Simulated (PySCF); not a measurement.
# Basis-set dependence of population analyses: `C[SiH2]C#[N+][GaH3-]`

Compound: C2H8GaNSi.
Atom-mapped SMILES: `[CH3:1][SiH2:2][C:3]#[N+:4][GaH3-:5]` (hydrogens: H6, H7, H8 on C1; H9, H10 on Si2; H11, H12, H13 on Ga5)

PBE0 throughout (PySCF), one geometry, spherical d and f functions. Geometry: PBE0-D3(BJ)/def2-SVP; no solvent, vibrations or thermal averaging. The calculation is non-relativistic, for gallium too. Atoms taken as equivalent share a column and are averaged. The first 7 of 8 kinds of atom are listed.

Mulliken charges (e):

| basis | functions | C1 | Si2 | C3 | N4 | Ga5 | H6/H7/H8 | H9/H10 |
| --- | --- | --- | --- | --- | --- | --- | --- | --- |
| STO-3G | 50 | -0.397 | +0.685 | -0.057 | -0.191 | +0.044 | +0.093 | -0.084 |
| pcSseg-0 | 81 | -1.195 | +0.997 | -0.144 | -0.434 | +0.484 | +0.291 | +0.007 |
| 6-31G | 83 | -0.833 | +0.781 | -0.041 | -0.290 | +0.189 | +0.226 | -0.069 |
| 6-31G* | 108 | -0.783 | +0.528 | +0.033 | -0.154 | -0.235 | +0.228 | -0.037 |
| cc-pVDZ | 127 | -0.271 | +0.377 | -0.068 | -0.084 | +0.138 | +0.092 | -0.010 |
| def2-SVP | 132 | -0.368 | +0.490 | -0.185 | -0.015 | +0.231 | +0.106 | -0.024 |
| aug-cc-pVDZ | 204 | +0.379 | +0.165 | -0.214 | -0.147 | -0.306 | -0.194 | +0.233 |
| def2-TZVP | 226 | -0.494 | +0.277 | -0.082 | -0.006 | +0.131 | +0.164 | +0.022 |
| cc-pVTZ | 279 | -0.376 | +0.317 | -0.107 | +0.043 | -0.002 | +0.125 | +0.005 |
| pcSseg-2 | 326 | -0.286 | +0.627 | +0.086 | -0.262 | +0.334 | +0.073 | -0.096 |

IAO charges (e):

| basis | functions | C1 | Si2 | C3 | N4 | Ga5 | H6/H7/H8 | H9/H10 |
| --- | --- | --- | --- | --- | --- | --- | --- | --- |
| STO-3G | 50 | -0.650 | +0.784 | -0.119 | -0.145 | +0.475 | +0.147 | -0.091 |
| pcSseg-0 | 81 | -0.709 | +0.664 | -0.049 | -0.090 | +0.194 | +0.179 | -0.051 |
| 6-31G | 83 | -0.705 | +0.655 | -0.048 | -0.088 | +0.179 | +0.181 | -0.053 |
| 6-31G* | 108 | -0.711 | +0.772 | -0.070 | -0.087 | +0.169 | +0.174 | -0.088 |
| cc-pVDZ | 127 | -0.708 | +0.766 | -0.071 | -0.086 | +0.208 | +0.173 | -0.086 |
| def2-SVP | 132 | -0.702 | +0.777 | -0.070 | -0.080 | +0.214 | +0.170 | -0.091 |
| aug-cc-pVDZ | 204 | -0.719 | +0.768 | -0.071 | -0.088 | +0.215 | +0.176 | -0.085 |
| def2-TZVP | 226 | -0.734 | +0.808 | -0.080 | -0.089 | +0.226 | +0.177 | -0.096 |
| cc-pVTZ | 279 | -0.732 | +0.794 | -0.076 | -0.089 | +0.222 | +0.178 | -0.092 |
| pcSseg-2 | 326 | -0.734 | +0.805 | -0.078 | -0.089 | +0.224 | +0.177 | -0.096 |

Hirshfeld charges (e):

```csv
basis,functions,C1,Si2,C3,N4,Ga5,H6/H7/H8,H9/H10
STO-3G,50,-0.109,+0.458,-0.019,-0.086,+0.166,+0.025,-0.057
pcSseg-0,81,-0.179,+0.418,+0.034,-0.057,+0.242,+0.054,-0.048
6-31G,83,-0.176,+0.399,+0.032,-0.075,+0.231,+0.060,-0.047
6-31G*,108,-0.176,+0.392,+0.041,-0.070,+0.175,+0.062,-0.051
cc-pVDZ,127,-0.186,+0.409,+0.038,-0.063,+0.213,+0.060,-0.053
def2-SVP,132,-0.190,+0.413,+0.045,-0.060,+0.206,+0.060,-0.055
aug-cc-pVDZ,204,-0.201,+0.418,+0.036,-0.092,+0.242,+0.063,-0.050
def2-TZVP,226,-0.196,+0.411,+0.039,-0.083,+0.230,+0.063,-0.051
cc-pVTZ,279,-0.196,+0.410,+0.041,-0.077,+0.221,+0.063,-0.051
pcSseg-2,326,-0.203,+0.418,+0.040,-0.088,+0.240,+0.063,-0.051
```

ESP-fitted charges (e):

| basis | functions | C1 | Si2 | C3 | N4 | Ga5 | H6/H7/H8 | H9/H10 |
| --- | --- | --- | --- | --- | --- | --- | --- | --- |
| STO-3G | 50 | -0.471 | +0.634 | -0.092 | +0.058 | -0.034 | +0.122 | -0.094 |
| pcSseg-0 | 81 | -0.716 | +0.798 | +0.012 | -0.177 | +0.675 | +0.190 | -0.135 |
| 6-31G | 83 | -0.581 | +0.635 | +0.078 | -0.183 | +0.416 | +0.166 | -0.108 |
| 6-31G* | 108 | -0.555 | +0.600 | +0.080 | -0.179 | +0.265 | +0.163 | -0.101 |
| cc-pVDZ | 127 | -0.475 | +0.549 | +0.064 | -0.177 | +0.427 | +0.144 | -0.089 |
| def2-SVP | 132 | -0.506 | +0.597 | +0.057 | -0.169 | +0.451 | +0.148 | -0.102 |
| aug-cc-pVDZ | 204 | -0.546 | +0.581 | +0.069 | -0.194 | +0.515 | +0.162 | -0.094 |
| def2-TZVP | 226 | -0.544 | +0.597 | +0.057 | -0.179 | +0.500 | +0.160 | -0.100 |
| cc-pVTZ | 279 | -0.536 | +0.587 | +0.062 | -0.181 | +0.469 | +0.159 | -0.097 |
| pcSseg-2 | 326 | -0.554 | +0.620 | +0.054 | -0.180 | +0.489 | +0.161 | -0.105 |

Some averages cover members that differ in this geometry, most widely: H6/H7/H8, Mulliken in aug-cc-pVDZ -0.259 to -0.160 e.

Q: Which scheme is steadiest as the basis changes?

A: Largest range over the bases for any column: Hirshfeld 0.09 e, IAO 0.31 e, ESP-fitted 0.71 e, Mulliken 1.57 e. Hirshfeld charges move least and Mulliken charges most, counted in e. Without the minimal STO-3G basis the ranges are Hirshfeld 0.07, IAO 0.15, ESP-fitted 0.41, Mulliken 1.57 e.

Q: How much do the charges still move between the two largest bases, cc-pVTZ and pcSseg-2?

A: At most, over all atoms: Mulliken 0.336 e, IAO 0.011 e, Hirshfeld 0.019 e, ESP-fitted 0.032 e.

Q: What do the same runs give for the total energy, the frontier levels and the dipole moment?

A: 
```json
{"basis": "STO-3G", "energy (Eh)": "-2321.9941", "HOMO (eV)": "-0.63", "LUMO (eV)": "2.60", "μ (D)": "7.37"}
{"basis": "pcSseg-0", "energy (Eh)": "-2346.6747", "HOMO (eV)": "-7.47", "LUMO (eV)": "-1.48", "μ (D)": "8.22"}
{"basis": "6-31G", "energy (Eh)": "-2349.1225", "HOMO (eV)": "-7.26", "LUMO (eV)": "-1.10", "μ (D)": "8.08"}
{"basis": "6-31G*", "energy (Eh)": "-2349.2555", "HOMO (eV)": "-7.29", "LUMO (eV)": "-1.21", "μ (D)": "7.90"}
{"basis": "cc-pVDZ", "energy (Eh)": "-2349.5284", "HOMO (eV)": "-7.25", "LUMO (eV)": "-1.25", "μ (D)": "7.88"}
{"basis": "def2-SVP", "energy (Eh)": "-2349.1216", "HOMO (eV)": "-7.26", "LUMO (eV)": "-1.37", "μ (D)": "7.89"}
{"basis": "aug-cc-pVDZ", "energy (Eh)": "-2349.5361", "HOMO (eV)": "-7.30", "LUMO (eV)": "-1.47", "μ (D)": "7.90"}
{"basis": "def2-TZVP", "energy (Eh)": "-2349.6200", "HOMO (eV)": "-7.31", "LUMO (eV)": "-1.50", "μ (D)": "7.90"}
{"basis": "cc-pVTZ", "energy (Eh)": "-2349.6544", "HOMO (eV)": "-7.30", "LUMO (eV)": "-1.44", "μ (D)": "7.90"}
{"basis": "pcSseg-2", "energy (Eh)": "-2349.6664", "HOMO (eV)": "-7.32", "LUMO (eV)": "-1.52", "μ (D)": "7.90"}
```

The dipole is fixed by the density alone, so its range of 0.85 D shows that the density itself changes with the basis, not only its division among atoms.

Cost: 10 timed runs behind this (inputs of 13 atoms) took 6.1 to 46 s of wall time each (median 11 s), on one thread of Arm Neoverse V1 or Arm Neoverse V2. For example: PBE0/pcSseg-0 NMR shielding, 6.1 s; PBE0/6-31G* NMR shielding, 9.3 s; PBE0/def2-SVP NMR shielding, 11 s; PBE0/cc-pVDZ NMR shielding, 12 s; PBE0/def2-TZVP NMR shielding, 25 s; PBE0/pcSseg-2 NMR shielding, 46 s. Each time covers all that its run computed. The hosts were shared with other jobs.
